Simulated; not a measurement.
The numbers below are computed, except where a source is named.
Species: U+. Configuration: [Rn] 5f3 7s2.

Code: a radial shooting solver on a logarithmic mesh with Libxc functionals. Model: scalar-relativistic Kohn-Sham, r2SCAN, spin-polarised, spherical densities, finite nucleus; open shells are filled with parallel spins first (spin-orbit coupling, left out, can overturn this in heavy ions); meta-GGA in the generalised Kohn-Sham scheme; Fermi nuclear charge, rms radius 5.8571 fm.

Energy parts (hartree):
total: -27964.5444
kinetic: 32843.8200
electron-nucleus: -70721.7356
Hartree: 10385.2586
exchange-correlation: -471.8873

Orbitals (lengths in bohr, moments of r in powers of bohr; r(90%) holds 90 % of the orbital's charge):
[
 {"orbital": "1s down", "occ.": "1", "eigenvalue (hartree)": "-4265.061", "<r^4>": "1.962e-07", "r(90%)": "0.0253", "<1/r>": "122.6", "<r>": "0.01366"},
 {"orbital": "1s up", "occ.": "1", "eigenvalue (hartree)": "-4265.061", "<r^4>": "1.962e-07", "r(90%)": "0.0253", "<1/r>": "122.6", "<r>": "0.01366"},
 {"orbital": "2s down", "occ.": "1", "eigenvalue (hartree)": "-799.0699", "<r^4>": "0.00002686", "r(90%)": "0.0896", "<1/r>": "28.91", "<r>": "0.05732"},
 {"orbital": "2s up", "occ.": "1", "eigenvalue (hartree)": "-799.0696", "<r^4>": "0.00002686", "r(90%)": "0.0896", "<1/r>": "28.91", "<r>": "0.05732"},
 {"orbital": "2p down", "occ.": "3", "eigenvalue (hartree)": "-664.2568", "<r^4>": "0.00002444", "r(90%)": "0.0874", "<1/r>": "24.15", "<r>": "0.05340"},
 {"orbital": "2p up", "occ.": "3", "eigenvalue (hartree)": "-664.2567", "<r^4>": "0.00002444", "r(90%)": "0.0874", "<1/r>": "24.15", "<r>": "0.05340"},
 {"orbital": "3s up", "occ.": "1", "eigenvalue (hartree)": "-202.5149", "<r^4>": "0.0009454", "r(90%)": "0.217", "<1/r>": "10.67", "<r>": "0.1478"},
 {"orbital": "3s down", "occ.": "1", "eigenvalue (hartree)": "-202.5012", "<r^4>": "0.0009453", "r(90%)": "0.217", "<1/r>": "10.67", "<r>": "0.1478"},
 {"orbital": "3p up", "occ.": "3", "eigenvalue (hartree)": "-164.9482", "<r^4>": "0.001128", "r(90%)": "0.228", "<1/r>": "9.328", "<r>": "0.1520"},
 {"orbital": "3p down", "occ.": "3", "eigenvalue (hartree)": "-164.9341", "<r^4>": "0.001128", "r(90%)": "0.228", "<1/r>": "9.328", "<r>": "0.1520"},
 {"orbital": "3d up", "occ.": "5", "eigenvalue (hartree)": "-132.1733", "<r^4>": "0.0008734", "r(90%)": "0.214", "<1/r>": "8.645", "<r>": "0.1384"},
 {"orbital": "3d down", "occ.": "5", "eigenvalue (hartree)": "-132.1627", "<r^4>": "0.0008733", "r(90%)": "0.214", "<1/r>": "8.645", "<r>": "0.1384"},
 {"orbital": "4s up", "occ.": "1", "eigenvalue (hartree)": "-52.12788", "<r^4>": "0.01910", "r(90%)": "0.457", "<1/r>": "4.649", "<r>": "0.3201"},
 {"orbital": "4s down", "occ.": "1", "eigenvalue (hartree)": "-52.12107", "<r^4>": "0.01910", "r(90%)": "0.458", "<1/r>": "4.648", "<r>": "0.3202"},
 {"orbital": "4p up", "occ.": "3", "eigenvalue (hartree)": "-39.80895", "<r^4>": "0.02647", "r(90%)": "0.497", "<1/r>": "4.098", "<r>": "0.3445"},
 {"orbital": "4p down", "occ.": "3", "eigenvalue (hartree)": "-39.80431", "<r^4>": "0.02648", "r(90%)": "0.497", "<1/r>": "4.097", "<r>": "0.3446"},
 {"orbital": "4d up", "occ.": "5", "eigenvalue (hartree)": "-27.31434", "<r^4>": "0.03343", "r(90%)": "0.529", "<1/r>": "3.699", "<r>": "0.3578"},
 {"orbital": "4d down", "occ.": "5", "eigenvalue (hartree)": "-27.30879", "<r^4>": "0.03341", "r(90%)": "0.529", "<1/r>": "3.698", "<r>": "0.3578"},
 {"orbital": "4f up", "occ.": "7", "eigenvalue (hartree)": "-14.09488", "<r^4>": "0.03888", "r(90%)": "0.550", "<1/r>": "3.351", "<r>": "0.3548"},
 {"orbital": "4f down", "occ.": "7", "eigenvalue (hartree)": "-14.08329", "<r^4>": "0.03879", "r(90%)": "0.549", "<1/r>": "3.351", "<r>": "0.3547"},
 {"orbital": "5s up", "occ.": "1", "eigenvalue (hartree)": "-11.84497", "<r^4>": "0.3521", "r(90%)": "0.945", "<1/r>": "2.082", "<r>": "0.6698"},
 {"orbital": "5s down", "occ.": "1", "eigenvalue (hartree)": "-11.80428", "<r^4>": "0.3492", "r(90%)": "0.943", "<1/r>": "2.088", "<r>": "0.6685"},
 {"orbital": "5p up", "occ.": "3", "eigenvalue (hartree)": "-8.05831", "<r^4>": "0.5786", "r(90%)": "1.07", "<1/r>": "1.800", "<r>": "0.7531"},
 {"orbital": "5p down", "occ.": "3", "eigenvalue (hartree)": "-7.99960", "<r^4>": "0.5731", "r(90%)": "1.07", "<1/r>": "1.806", "<r>": "0.7512"},
 {"orbital": "5d up", "occ.": "5", "eigenvalue (hartree)": "-4.01449", "<r^4>": "1.201", "r(90%)": "1.29", "<1/r>": "1.493", "<r>": "0.8851"},
 {"orbital": "5d down", "occ.": "5", "eigenvalue (hartree)": "-3.93705", "<r^4>": "1.194", "r(90%)": "1.29", "<1/r>": "1.499", "<r>": "0.8827"},
 {"orbital": "6s up", "occ.": "1", "eigenvalue (hartree)": "-2.10509", "<r^4>": "8.369", "r(90%)": "2.09", "<1/r>": "0.8956", "<r>": "1.472"},
 {"orbital": "6s down", "occ.": "1", "eigenvalue (hartree)": "-2.03189", "<r^4>": "8.729", "r(90%)": "2.11", "<1/r>": "0.8863", "<r>": "1.485"},
 {"orbital": "6p up", "occ.": "3", "eigenvalue (hartree)": "-1.17502", "<r^4>": "19.63", "r(90%)": "2.58", "<1/r>": "0.7191", "<r>": "1.797"},
 {"orbital": "6p down", "occ.": "3", "eigenvalue (hartree)": "-1.12115", "<r^4>": "20.96", "r(90%)": "2.62", "<1/r>": "0.7083", "<r>": "1.821"},
 {"orbital": "5f up", "occ.": "3", "eigenvalue (hartree)": "-0.41720", "<r^4>": "14.44", "r(90%)": "2.33", "<1/r>": "0.9295", "<r>": "1.439"},
 {"orbital": "7s up", "occ.": "1", "eigenvalue (hartree)": "-0.37088", "<r^4>": "333.2", "r(90%)": "5.27", "<1/r>": "0.3391", "<r>": "3.693"},
 {"orbital": "7s down", "occ.": "1", "eigenvalue (hartree)": "-0.35764", "<r^4>": "373.6", "r(90%)": "5.43", "<1/r>": "0.3293", "<r>": "3.797"},
 {"orbital": "5f down", "occ.": "0", "eigenvalue (hartree)": "-0.33582", "<r^4>": "18.81", "r(90%)": "2.44", "<1/r>": "0.9122", "<r>": "1.487"}
]

The highest occupied level is 7s down at -9.732 eV. For comparison, the ionisation energy in NIST's Atomic Spectra Database is 11.6 eV (measured). In exact Kohn-Sham theory the highest level is minus the ionisation energy, but local and semilocal functionals leave it too shallow, through self-interaction and a potential that decays too fast; potentials with the right tail come closer. The spin density at the nucleus is 9.35 e/bohr^3 (1s 0.10, 2s -0.30, 3s -9.01, 4s 11.46, 5s -41.76, 6s 36.23, 7s 12.63). Summed over all electrons, <r^2> = 84.62 bohr^2, which gives a Langevin (diamagnetic) susceptibility term of -67 x 10^-6 cm^3/mol.

Cost: the run behind this took 0.35 s on one thread (processor not recorded).
